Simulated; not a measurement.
The cerium ion Ce+, 57 electrons, occupied as [Xe] 4f2 6s1 (not the ground configuration). All-electron calculation, scalar-relativistic Kohn-Sham, BLYP, spin-polarised, spherical densities, finite nucleus; open shells are filled with parallel spins first (spin-orbit coupling, left out, can overturn this in heavy ions); Fermi nuclear charge, rms radius 4.8771 fm. Program: a radial shooting solver on a logarithmic mesh with Libxc functionals.

Unscreened Slater integrals over Kohn-Sham orbitals (eV). They are taken over the spin-up orbitals.

integral     value
F0(4f,4f)   20.789
F2(4f,4f)   9.2830
F4(4f,4f)   5.7167
F6(4f,4f)   4.0835
F0(4f,6s)   7.6454
G3(4f,6s)  0.46394
F0(4f,5p)   15.433
F2(4f,5p)   5.9606
G2(4f,5p)   3.8324
G4(4f,5p)   2.8046
F0(4f,5s)   17.216
G3(4f,5s)   4.0638
F0(6s,6s)   5.9947
F0(6s,5p)   7.3913
G1(6s,5p)  0.60790
F0(6s,5s)   7.5168
G0(6s,5s)  0.32888
F0(5p,5p)   13.593
F2(5p,5p)   7.3022
F0(5p,5s)   14.581
G1(5p,5s)   9.7121
F0(5s,5s)   15.880

Derived for the open shells (J is the average intra-shell exchange parameter used in DFT+U). 4f: F4/F2 = 0.616, F6/F2 = 0.440, J = (286 F2 + 195 F4 + 250 F6)/6435 = 0.7445 eV.

Cost: the run behind this took 0.21 s of wall time on one thread (processor not recorded).
